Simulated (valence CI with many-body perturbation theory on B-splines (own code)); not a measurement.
## E1 line list for Cm31+

Level of theory: relativistic CI+MBPT: five valence electrons over a frozen Dirac-Fock core [Kr] 4d10 4f14, radial functions for each j: 11 s, 11 p, 10 d, 8 f, 5 g, 2 h, with the one-electron correlation potential Σ1, the two-electron term Σ2, the three-electron term Σ3, Breit, model QED; selected CI, second order for the rest, scaled by the run's own slope (own B-spline code, finite nucleus).

The last digits are not significant, and no measured levels were compared; by estimate large intervals hold to a few tenths of a per cent, small ones and those within an open d or f shell to about a per cent. Among the levels kept, up to 250 cm⁻¹ of a level comes from second order outside the variational space, and about a tenth of that is noise between levels of different J, which matters for small intervals. The list stops below the first excitations out of the core.

Lines 1 to 22 of 22 in falling wavelength, among levels below 1595200 cm⁻¹, chosen from the strongest by gf and those to the six lowest levels. Wavelengths and rates use the calculated energies. Electric multipoles are in the length gauge, E1 and E2 with the static RPA response of the core. Weak lines are less certain than strong ones. Lines between different terms over intervals too small for the method are left out, as are lines whose strength nearly cancels. The highest levels of a list are the least certain.

Levels are named by their leading jj configuration (3d3/2^4 stands for four electrons in 3d with j = 3/2), which in mixed levels can hold well under half, so a name can repeat and another be missing.

```tsv
λ vac (nm)	Upper	Lower	A (s⁻¹)	S (a.u.)
116.1	(5s^2 5p3/2^3) J=3/2	(5s 5p1/2^2 5p3/2^2) J=3/2	5.10e+05	1.58e-03
106.6	(5s^2 5p3/2^3) J=3/2	(5s 5p1/2^2 5p3/2^2) J=1/2	1.88e+05	4.49e-04
60.34	(5s^2 5p1/2^2 5d3/2) J=3/2	(5s^2 5p1/2 5p3/2^2) J=1/2	1.18e+05	5.14e-05
58.65	(5s^2 5p3/2^3) J=3/2	(5s 5p1/2^2 5p3/2^2) J=5/2	5.76e+05	2.29e-04
49.36	(5s^2 5p1/2^2 5d3/2) J=3/2	(5s^2 5p1/2 5p3/2^2) J=5/2	5.18e+06	1.23e-03
43.26	(5s^2 5p1/2^2 5d3/2) J=3/2	(5s^2 5p1/2 5p3/2^2) J=3/2	2.33e+05	3.73e-05
27.18	(5s^2 5p1/2^2 5d5/2) J=5/2	(5s^2 5p1/2 5p3/2^2) J=5/2	4.52e+07	2.69e-03
25.99	(5s^2 5p3/2^3) J=3/2	(5s^2 5p1/2^2 5d5/2) J=5/2	3.74e+05	1.29e-05
25.22	(5s^2 5p1/2^2 5d5/2) J=5/2	(5s^2 5p1/2 5p3/2^2) J=3/2	4.75e+07	2.26e-03
18.18	(5s^2 5p3/2^3) J=3/2	(5s^2 5p1/2^2 5d3/2) J=3/2	9.52e+05	1.13e-05
17.18	(5s 5p1/2^2 5p3/2^2) J=5/2	(5s^2 5p1/2 5p3/2^2) J=5/2	8.25e+09	1.24e-01
16.37	(5s 5p1/2^2 5p3/2^2) J=5/2	(5s^2 5p1/2 5p3/2^2) J=3/2	1.17e+10	1.53e-01
16.08	(5s 5p1/2^2 5p3/2^2) J=1/2	(5s^2 5p1/2 5p3/2^2) J=1/2	2.60e+10	1.07e-01
15.88	(5s 5p1/2^2 5p3/2^2) J=3/2	(5s^2 5p1/2 5p3/2^2) J=1/2	6.92e+06	5.47e-05
15.00	(5s 5p1/2^2 5p3/2^2) J=3/2	(5s^2 5p1/2 5p3/2^2) J=5/2	3.12e+10	2.08e-01
14.55	(5s 5p1/2^2 5p3/2^2) J=1/2	(5s^2 5p1/2 5p3/2^2) J=3/2	7.18e+07	2.18e-04
14.39	(5s 5p1/2^2 5p3/2^2) J=3/2	(5s^2 5p1/2 5p3/2^2) J=3/2	9.94e+09	5.84e-02
10.62	(5s^2 5p1/2^2 5d3/2) J=3/2	(5s^2 5p1/2^2 5p3/2) J=3/2	2.30e+10	5.45e-02
9.037	(5s^2 5p1/2^2 5d5/2) J=5/2	(5s^2 5p1/2^2 5p3/2) J=3/2	2.55e+11	5.57e-01
7.571	(5s 5p1/2^2 5p3/2^2) J=5/2	(5s^2 5p1/2^2 5p3/2) J=3/2	1.84e+11	2.36e-01
7.156	(5s 5p1/2^2 5p3/2^2) J=1/2	(5s^2 5p1/2^2 5p3/2) J=3/2	3.13e+11	1.13e-01
7.116	(5s 5p1/2^2 5p3/2^2) J=3/2	(5s^2 5p1/2^2 5p3/2) J=3/2	6.50e+11	4.62e-01
```

The calculation behind this took 2.1 min of wall time on one thread of Arm Neoverse V2. The host was shared with other jobs.
